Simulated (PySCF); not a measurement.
**Assignment exercise: C₄H₁₄BN**

Bonds: B1-N2, B1-C9, B1-C13, B1-C17, N2-C3. N2 carries H4, H5; C3 carries H6, H7, H8; C9 carries H10, H11, H12; C13 carries H14, H15, H16; C17 carries H18, H19, H20.

Level of theory: geometry from PBE0-D3(BJ)/def2-SVP, shieldings: GIAO KT2/pcSseg-1, spin–spin couplings from B3LYP/pcJ-1 (spin–dipole term only in couplings to heteroatoms), in PySCF 2.14.0 with density-fitted response routines (one computed conformer, isolated molecule, one averaged value for each set of equivalent atoms, non-relativistic).

References, each an isolated molecule treated in the same way: ¹³C (σ = 183.22 ppm) and ¹H (σ = 31.18 ppm) against TMS.

**Question.** Assign these signals to the numbered atoms. ¹³C{¹H} NMR (computed): δ 27.8, 8.4.

**Answer.** 
27.8 → C3, carbon bonded to N, 3 H
8.4 → C9/C13/C17, carbon bonded to B, 3 H

**Question.** Assign these signals to the numbered atoms. ¹H NMR (400 MHz, computed): δ 2.39 (s, 3H), 1.96 (br s, 2H), -0.32 (s, 9H).

**Answer.** 
2.39 → H6/H7/H8, hydrogen on a carbon bonded to N
1.96 → H4/H5, hydrogen on a nitrogen bonded to C, B
-0.32 → H10/H11/H12/H14/H15/H16/H18/H19/H20, hydrogen on a carbon bonded to B

The OH or NH signal is concentration- and solvent-dependent in practice; the value given is the gas-phase one. A carbon bonded to boron is broadened by the quadrupolar boron nucleus and is often missing from a measured spectrum. Shifts are as computed. Against solution values, carbons near 30 ppm lie about +2 ppm off and those near 130 ppm about -5 ppm. Of 1211 compounds with measured shifts, 218 miss one by over three times the rms of a fit or turn the order of signals round; such compounds aren't used in these exercises. Couplings to exchangeable protons are dropped.

Wall-clock times with 20 atoms in the input: KT2/pcSseg-1 NMR shielding, 45 s; B3LYP/pcJ-1 indirect spin-spin coupling, 95 s. They ran on one thread of Intel Xeon Platinum 8259CL. Each time covers all that its run computed. The hosts were shared, so the times are rough.
